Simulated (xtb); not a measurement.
Species: CH₄Si, SMILES `C[SiH]` (charge 0, multiplicity 1).

Problem. Give a relaxed geometry from GFN2-xTB run with xtb.

Solution. This is not unique; one that fits is the end point of this relaxation (other conformers can exist; outside a Z-matrix the atoms follow the SMILES, hydrogens last).
Z-matrix (Å, degrees):
```
C
H 1 1.0887
H 1 1.0906 2 107.25
H 1 1.0907 2 107.25 3 -115.07
Si 1 1.9156 2 112.19 3 122.42
H 5 1.4981 1 97.72 2 179.67
```
